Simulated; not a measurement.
Species: At12+. Configuration: [Xe] 4f14 5d5. Method: Dirac Kohn-Sham, relativistic LDA (MacDonald-Vosko exchange, VWN5 correlation), spin-unpolarised, spherical densities, finite nucleus; open shells fill j = l - 1/2 first; Fermi nuclear charge, rms radius 5.5391 fm; computed with a radial shooting solver on a logarithmic mesh with Libxc functionals.

Spin-orbit splittings of the eigenvalues, e(l+1/2) - e(l-1/2), with zeta = 2 splitting/(2l+1) and mean radii in bohr:

| shell | occ. | splitting (eV) | zeta (eV) | <r> j=l-1/2 | <r> j=l+1/2 |
|---|---|---|---|---|---|
| 2p | 6 | 2562 | 1708 | 0.05219 | 0.06143 |
| 3p | 6 | 578.5 | 385.7 | 0.1564 | 0.1732 |
| 3d | 10 | 122.5 | 48.99 | 0.1500 | 0.1550 |
| 4p | 6 | 145.2 | 96.80 | 0.3638 | 0.3987 |
| 4d | 10 | 27.31 | 10.92 | 0.3995 | 0.4104 |
| 4f | 14 | 6.579 | 1.880 | 0.4115 | 0.4172 |
| 5p | 6 | 32.74 | 21.83 | 0.8077 | 0.8780 |
| 5d | 5 | 5.199 | 2.079 | 0.9802 | 1.002 |
| 6p | 0 | 10.22 | 6.817 | 1.569 | 1.670 |

Time and hardware: the run behind this needed 0.13 s of wall time on one thread (processor not recorded).
